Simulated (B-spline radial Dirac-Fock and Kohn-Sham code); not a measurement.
# Core and valence levels of No

System: the No atom in the configuration [Rn] 5f14 7s1 7p1 (an excited configuration); nuclear rms radius 5.8989 fm (A = 259).

Input file task.json (cfg lists n, l and occupation; rrms is the nuclear radius in fm):

```json
{"items": [{
  "Z": 102,
  "q": 0,
  "cfg": [[1, 0, 2], [2, 0, 2], [2, 1, 6], [3, 0, 2], [3, 1, 6], [3, 2, 10], [4, 0, 2], [4, 1, 6], [4, 2, 10], [4, 3, 14], [5, 0, 2], [5, 1, 6], [5, 2, 10], [5, 3, 14], [6, 0, 2], [6, 1, 6], [7, 0, 1], [7, 1, 1]],
  "A": 259,
  "rrms": 5.8989,
  "do": ["binding"]
}]}
```

Launch: `python xray_run.py task.json out`

The computed values come from a radial finite-basis atomic code: ΔSCF Dirac-Fock with Breit, self-energy and vacuum polarisation, finite nucleus, configuration average. Electron correlation is not included. Energies are counted from the vacuum level. Subshells whose hole state is unreliable or did not converge are left out.

All terms are in eV, carry their sign (relaxation lowers the binding energy) and add up to the binding energy; ⟨r⟩ is the mean radius of the orbital in the initial state.

```
subshell  −ε (Koopmans)  relaxation    Gaunt  retardation  self-energy  vacuum polarisation  binding energy  ⟨r⟩ (bohr)
       K       150390.8     -119.59  -768.29        74.90      -527.36               155.25        149205.7       0.012
      L1        29467.1      -73.13   -99.32         8.09       -93.12                27.00         29236.6       0.048
      L2        28502.1      -79.85  -165.58        14.11       -13.67                 4.68         28261.8       0.038
      L3        22010.1      -71.29   -98.18        24.89        -8.70                -0.74         21856.1       0.050
      M1         7768.2      -44.03   -20.74         1.80       -21.88                 6.44          7689.7       0.125
      M2         7324.6      -45.96   -33.98         2.28        -3.84                 1.25          7244.3       0.117
      M3         5775.8      -41.20   -19.59         5.24        -2.44                -0.23          5717.5       0.138
      M4         5094.0      -45.37   -15.01         1.55         1.22                -0.26          5036.2       0.118
      M5         4803.1      -43.90   -10.65         1.69         0.51                -0.24          4750.5       0.124
      N1         2141.2      -23.55    -5.13         0.45        -6.06                 1.80          2108.8       0.270
      N2         1933.1      -23.87    -8.45         0.53        -0.96                 0.34          1900.7       0.267
      N3         1504.2      -21.31    -4.37         1.32        -0.60                -0.08          1479.2       0.305
      N4         1178.4      -21.84    -2.72         0.23         0.36                -0.08          1154.4       0.298
      N5         1102.8      -21.13    -1.64         0.28         0.19                -0.08          1080.4       0.309
      N6          673.7      -22.40    -0.21        -0.11         0.35                -0.06           651.2       0.291
      N7          652.6      -22.01     0.29        -0.09         0.27                -0.06           631.0       0.297
      O1          513.6      -11.74    -1.26         0.10        -1.63                 0.49           499.6       0.550
      O2          424.8      -11.37    -2.01         0.11        -0.22                 0.08           411.4       0.566
      O3          313.1       -9.66    -0.92         0.32        -0.12                -0.03           302.7       0.646
      O4          181.7       -8.68    -0.40         0.03         0.11                -0.02           172.8       0.706
      O5          164.8       -8.15    -0.16         0.04         0.06                -0.02           156.5       0.734
      O6          17.30       -5.46     0.12        -0.03         0.06                -0.01           11.97       1.014
      O7          14.65       -5.12     0.17        -0.03         0.05                -0.01            9.72       1.056
      P2          48.90       -3.07    -0.30         0.01        -0.03                 0.01           45.52       1.353
      P3          30.41       -2.19    -0.10         0.04         0.00                -0.01           28.15       1.646
      Q1           7.49       -0.36    -0.01         0.00        -0.02                 0.01            7.11       3.812
    Q2,3           3.15       -0.05     0.00         0.00         0.00                 0.00            3.10       6.427
```

For the deepest level, K (1s), the Breit terms make up -0.465 % of the binding energy, QED -0.249 % and orbital relaxation -0.080 %.

Spin-orbit splittings: 2p 6405.8 eV, 3p 1526.8 eV, 3d 285.6 eV, 4p 421.5 eV, 4d 73.98 eV, 4f 20.22 eV, 5p 108.7 eV, 5d 16.25 eV.
